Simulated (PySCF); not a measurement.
The same groups moved round the core (quinoline silyl+mercapto). Isolated molecules, 0 K electronic values unless said otherwise. One relaxed conformer stands for each flexible species; it need not be the lowest. Strings in code marks are SMILES.

Calculation: PBE-D3(BJ)/def2-TZVP // PBE-D3(BJ)/def2-SVP run with PySCF 2.14.0. All candidates: neutral, multiplicity 1. Excitations are Tamm–Dancoff values on a coarser integration grid. The basis has no diffuse functions, so Rydberg states are missing or too high.

```json
{
  "HOMO": "-5.58 eV",
  "brightest of the four lowest singlets (TDA)": "3.34 eV",
  "S1 excitation (TDA)": "3.34 eV"
}
```

Problem. Which member has these values?
(A) `[SiH3]c1cc(S)c2ccccc2n1` (C–C–S–H torsion 152°)
(B) `[SiH3]c1c(S)cnc2ccccc12` (C–C–S–H torsion 180°)
(C) `[SiH3]c1ccc(S)c2ncccc12` (C–C–S–H torsion 180°)

Solution. B, `[SiH3]c1c(S)cnc2ccccc12` (C–C–S–H torsion 180°). The others give `[SiH3]c1cc(S)c2ccccc2n1` (C–C–S–H torsion 152°): -5.76 eV, 3.63 eV, 3.25 eV; `[SiH3]c1ccc(S)c2ncccc12` (C–C–S–H torsion 180°): -5.29 eV, 2.91 eV, 2.91 eV
